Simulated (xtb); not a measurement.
A geometry relaxed with GFN2-xTB in xtb, charge 0, multiplicity 1:

```xyz
7

C     -0.7389    -0.4764     0.0086
C      0.0645     0.5727    -0.0161
O      1.4168     0.5377    -0.0056
H     -1.8050    -0.3599    -0.0022
H     -0.3567    -1.4839     0.0404
H     -0.2964     1.5904    -0.0481
H      1.7157    -0.3805     0.0230
```

### Question
Write the SMILES and the bond lengths and angles.

### Answer
`C=CO`
Bond lengths (Å): C1–C2 1.322, C1–H4 1.072, C1–H5 1.078, C2–O3 1.353, C2–H6 1.080, O3–H7 0.966. Angles (°): C2–C1–H4 121.2, C2–C1–H5 121.8, H4–C1–H5 117.0, C1–C2–O3 125.9, C1–C2–H6 123.0, O3–C2–H6 111.0, C2–O3–H7 109.5.
